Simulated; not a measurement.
All-electron atom: neutral uranium in [Rn] 5f3 6d1 7s2 (the NIST ground configuration). All-electron calculation, Dirac Kohn-Sham, PBE, spin-unpolarised, spherical densities, point nucleus; open shells are shared between the two j in proportion to 2j + 1. Program: a radial shooting solver on a logarithmic mesh with Libxc functionals.

Normalised radial functions P(r) = r R(r) (large component), r in bohr:

```
   r/bohr * 7s1/2 (the largest magnitude, 0.554, reaches the edge; | marks zero)
 0.001036                             |*
 0.001427                             |*
 0.001965                             | *
 0.002706                             | *
 0.003727                             | *
 0.005132                             | *
 0.007068                             | *
 0.009733                             |*
   0.0134                             |*
  0.01846                            *|
  0.02542                           * |
  0.03501                          *  |
  0.04821                           * |
  0.06639                             |*
  0.09216                             |   *
   0.1269                             |   *
   0.1748                            *|
   0.2407                       *     |
   0.3315                           * |
   0.4565                             |      *
   0.6286                             |      *
   0.8657                       *     |
    1.192                *            |
    1.642                         *   |
    2.261                             |              *
    3.114                             |                          *
    4.288                             |                        *
    5.905                             |              *
    8.132                             |    *
     11.2                             |*
```

7s1/2: eigenvalue -4.242 eV, 6 radial nodes at r = 0.0154, 0.0633, 0.163, 0.357, 0.759, 1.76 bohr, <r> = 4.07 bohr, 90 % of the charge inside 5.96 bohr.

Time and hardware: the calculation behind this took 0.24 s on one thread (processor not recorded).
